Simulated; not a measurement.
Results of a calculation; reference values are marked as such.
All-electron atom: Nd V in [Kr] 4d10 4f2.25 5s1.75 5p6 (fractional occupations, a model configuration). Level of theory: Dirac Kohn-Sham, HCTH/407, spin-unpolarised, spherical densities, finite nucleus; open shells are shared between the two j in proportion to 2j + 1; Fermi nuclear charge, rms radius 4.9123 fm (a radial shooting solver on a logarithmic mesh with Libxc functionals).

Radial electron density D(r) = 4 pi r^2 rho(r):

```
   r/bohr * D(r) (the largest magnitude, 104, reaches the edge; | marks zero)
   0.0022 |     *
 0.002521 |      *
 0.002911 |        *
 0.003336 |          *
 0.003821 |            *
 0.004378 |               *
 0.005056 |                  *
 0.005793 |                     *
 0.006637 |                         *
 0.007665 |                             *
 0.008781 |                                *
  0.01006 |                                    *
  0.01153 |                                      *
  0.01331 |                                        *
  0.01525 |                                          *
  0.01747 |                                          *
  0.02018 |                                         *
  0.02312 |                                       *
  0.02649 |                                      *
  0.03035 |                                     *
  0.03505 |                                     *
  0.04015 |                                       *
    0.046 |                                           *
  0.05312 |                                               *
  0.06086 |                                                    *
  0.06973 |                                                      *
  0.07989 |                                                     *
  0.09226 |                                                  *
   0.1057 |                                             *
   0.1211 |                                         *
   0.1399 |                                        *
   0.1602 |                                          *
   0.1836 |                                              *
   0.2103 |                                               *
   0.2429 |                                           *
   0.2783 |                                   *
   0.3188 |                         *
   0.3682 |                   *
   0.4218 |                 *
   0.4833 |                   *
   0.5537 |                    *
   0.6395 |                   *
   0.7326 |               *
   0.8394 |           *
   0.9694 |       *
    1.111 |     *
    1.272 |    *
    1.458 |   *
    1.684 |  *
    1.929 | *
     2.21 |*
    2.552 *
    2.924 *
     3.35 *
    3.838 *
    4.432 *
    5.078 *
```

D(r) has 4 maxima, at r = 0.0165, 0.0732, 0.204, 0.563 bohr, and minima at 0.0318, 0.134, 0.409 bohr, inside which lie 2.01, 11.18, 29.02 electrons.

Cost: the calculation behind this took 0.23 s of wall time on one thread of Arm Neoverse N1. The host was shared with other jobs.
